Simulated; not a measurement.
The numbers below are computed, except where a source is named.
Initial-state core-level shifts of neutral tennessine when its valence configuration changes from [Rn] 5f14 6d10 7s2 7p5. Level of theory: scalar-relativistic Kohn-Sham, r2SCAN, spin-unpolarised, spherical densities, finite nucleus; meta-GGA in the generalised Kohn-Sham scheme; Fermi nuclear charge, rms radius 6.13 fm (estimated from 0.836 A^(1/3) + 0.57 fm) (a radial shooting solver on a logarithmic mesh with Libxc functionals). Shifts are changes of the shell-averaged eigenvalues in eV (positive: less bound); the change of the density at the nucleus, which sets a Mossbauer isomer shift, is in e/bohr^3, on a base of 6.515e+07.

| valence | 1s | 4s | 5s | 5p | density at nucleus |
|---|---|---|---|---|---|
| 5f14 6d10 7s1.5 7p5.5 | -1.203 | -1.174 | -1.178 | -1.172 | -2375 |
| 5f13.5 6d10 7s2 7p5.5 | -7.665 | -8.278 | -7.646 | -7.210 | +1086 |
| 5f14 6d10 7s1 7p6 | -2.385 | -2.327 | -2.336 | -2.324 | -4809 |
| 5f13 6d10 7s2 7p6 | -15.406 | -16.634 | -15.341 | -14.453 | +2184 |
| 5f14 6d9 7s2 7p6 | -5.040 | -5.074 | -4.978 | -4.942 | +657 |

Time and hardware: 6 timed runs behind this took 0.22 to 0.26 s of wall time each (median 0.23 s), on one thread (processor not recorded).
